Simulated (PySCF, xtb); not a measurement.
Ga(Cl)2(OH)(NH3) (Cl2GaH4NO), SMILES N.[OH][Ga]([Cl])[Cl] (of its parts, which are bonded in the computed structure), neutral, multiplicity 1.

GFN2-xTB run with xtb at its own geometry gives an orbital gap of 5.49 eV and a dipole moment of 5.02 D.

Geometry optimised at B3LYP-D3(BJ)/def2-SVP. The structure was generated by enumeration; whether it is a known compound was not checked. One conformer was computed; it need not be the lowest.

### Question
What does PySCF with PBE0/def2-TZVP give? (Estimate from the structure and the level; the computed values follow.)

### Answer
gap 7.78 eV (levels -8.30 and -0.53 eV), dipole 4.92 D.
